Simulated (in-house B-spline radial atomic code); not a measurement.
How numerical settings move a run on Hs2+, [Rn] 5f14 6d5 7s1. Computed with a B-spline radial code for spherical atoms: Dirac-Kohn-Sham LDA VWN5, spherical fractional occupations, Fermi nucleus of rms radius 5.96664 fm.

Command:
```bash
python run_scf.py task.json out
```
Settings of the sound reference run:
```
Z                108
electrons        106
configuration    [Rn] 5f14 6d5 7s1
hamiltonian      dirac
method           lda,vwn
spin_polarised   False
nucleus          fermi
rms_radius       5.966643
mass_number      269
atomic_mass      269.1336
speed_of_light   137.036
knot_spacing     0.22
spline_order     8
gauss_points     12
box_radius       22.22
max_iterations   70
damping          0.5
damped_steps     3
diis_vectors     10
tolerance        1e-08
start            Thomas-Fermi
```

Cost of the run: 1.8 s on 1 thread of Arm Neoverse V1, with other jobs on the host.

It converges in 10 iterations to -42839.647746 hartree, with 6d5/2 at -22.4445 eV. The other runs change the listed settings, some to values that make no sense; their results aren't properties of the atom or ion. Radii are in bohr (the nuclear one in fm), a minus after a letter asks for a j subshell, and «unchanged» means within 1e-8 hartree. The run stops when the residual is below 10 × tolerance × max(1, Z/10), or a noise floor if that is larger, and the energy moves by less than 1e-8 × √|E| hartree; so very loose and very tight tolerances often act alike.

| changed settings | outcome |
| --- | --- |
| method = hf, speed_of_light = 118.8376 | converged in 10 iterations to -46125.4211 hartree, a different physical problem |
| knot_spacing = 0.3 | converged in 10 iterations, energy +5.39e-04 hartree from the reference, 6d5/2 level -1.5e-05 eV |
| knot_spacing = 1 | converged in 9 iterations, energy +1.65e+03 hartree from the reference, 6d5/2 level -1.5e+01 eV (the program warns: 6d5/2 reaches the box edge; 2s1/2 reaches the box edge) |
| spline_order = 3, max_iterations = 5, tolerance = 1e-06, start = bare nucleus | not converged after 5 iterations, last residual 1.5e+00, last energy +1.70e+02 hartree from the reference |
| knot_spacing = 0.15 | converged in 10 iterations, energy -4.72e-07 hartree from the reference |
| damping = 0.95 | converged in 11 iterations, energy unchanged, 6d5/2 level +1.1e-05 eV |
| box_radius = 3.33, max_iterations = 60, damping = 0.2, diis_vectors = 2, start = bare nucleus | converged in 20 iterations, energy +7.76e-01 hartree from the reference, 6d5/2 level +7.6e+00 eV (the program warns: 6d5/2 reaches the box edge; 6s1/2 reaches the box edge) |
| damping = 0 | converged in 10 iterations, energy unchanged, 6d5/2 level -3.0e-05 eV |
| knot_spacing = 0.4 | converged in 10 iterations, energy +7.74e-02 hartree from the reference, 6d5/2 level -1.9e-03 eV |
| tolerance = 1e-06 | converged in 9 iterations, energy unchanged, 6d5/2 level +4.6e-04 eV |
| spline_order = 3, box_radius = 3.33, max_iterations = 75, damped_steps = 1, start = bare nucleus | converged in 12 iterations, energy +2.88e+00 hartree from the reference, 6d5/2 level +8.5e+00 eV (the program warns: 6d5/2 reaches the box edge; 6s1/2 reaches the box edge) |
| damping = 0.8 | converged in 10 iterations, energy unchanged, 6d5/2 level -4.5e-05 eV |
| spline_order = 3, box_radius = 88.88, first_knot = 9.26e-06, max_iterations = 100, damping = 0.95 | converged in 10 iterations, energy +1.97e+00 hartree from the reference, 6d5/2 level -1.6e-02 eV |
| electrons = 107, configuration = [Rn] 5f14 6d5 7s1 8p-1, max_iterations = 100 | converged in 10 iterations to -42839.8548 hartree, a different physical problem (warning: 8p1/2 reaches the box edge) |
| knot_spacing = 0.1 | converged in 10 iterations, energy +1.17e-06 hartree from the reference, 6d5/2 level -4.0e-07 eV |

Task: What happens with damping = 0.2?

Result: Converged in 9 iterations, energy unchanged, 6d5/2 level +1.7e-05 eV.

Task: What happens with knot_spacing = 0.75?

Result: Converged in 10 iterations, energy +2.17e+02 hartree from the reference, 6d5/2 level -3.3e+00 eV (the program warns: 6d5/2 reaches the box edge; 3s1/2 reaches the box edge).

Task: What happens with knot_spacing = 1.4?

Result: Converged in 8 iterations, energy +1.77e+03 hartree from the reference, 6d5/2 level -2.2e+01 eV (the program warns: 6d5/2 reaches the box edge; 3s1/2 reaches the box edge).

Task: What happens with tolerance = 1e-13?

Result: Converged in 10 iterations, energy unchanged.
